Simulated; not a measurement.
The numbers below are computed, except where a source is named.
All-electron atom: the rhodium ion Rh+ in [Ar] 3d10 4s2 4p(1/2: 1, 3/2: 4) 4d(3/2: 4, 5/2: 5) (not the ground configuration).

Code: a radial shooting solver on a logarithmic mesh with Libxc functionals. Model: Dirac Kohn-Sham, relativistic LDA (MacDonald-Vosko exchange, VWN5 correlation), spin-unpolarised, spherical densities, finite nucleus; Fermi nuclear charge, rms radius 4.4945 fm.

Energy parts (hartree):
| part | energy |
|---|---|
| total | -4772.36723 |
| kinetic | 4961.83469 |
| electron-nucleus | -11537.62539 |
| Hartree | 1931.14404 |
| exchange-correlation | -127.72057 |

Orbitals (lengths in bohr, moments of r in powers of bohr):
| orbital | occ. | eigenvalue (hartree) | <r> |
|---|---|---|---|
| 1s1/2 | 2 | -841.9288 | 0.03274 |
| 2s1/2 | 2 | -122.5187 | 0.1420 |
| 2p1/2 | 2 | -113.6501 | 0.1205 |
| 2p3/2 | 4 | -108.3797 | 0.1254 |
| 3s1/2 | 2 | -22.19424 | 0.3917 |
| 3p1/2 | 2 | -18.69453 | 0.3839 |
| 3p3/2 | 4 | -17.78670 | 0.3946 |
| 3d3/2 | 4 | -11.53481 | 0.3686 |
| 3d5/2 | 6 | -11.35491 | 0.3721 |
| 4s1/2 | 2 | -3.36358 | 0.9775 |
| 4p1/2 | 1 | -2.28941 | 1.055 |
| 4p3/2 | 4 | -2.14295 | 1.086 |
| 4d3/2 | 4 | -0.54908 | 1.500 |
| 4d5/2 | 5 | -0.53345 | 1.521 |

The highest occupied level is 4d5/2 at -14.516 eV. The density falls to 0.001 e/bohr^3 at r = 3.72 bohr. Summed over all electrons, <r^2> = 37.18 bohr^2, which gives a Langevin (diamagnetic) susceptibility term of -29.4 x 10^-6 cm^3/mol. The electron density at the nucleus is 1.197e+05 e/bohr^3.

Cost: the run behind this needed 0.15 s (wall time) on one thread (processor not recorded).
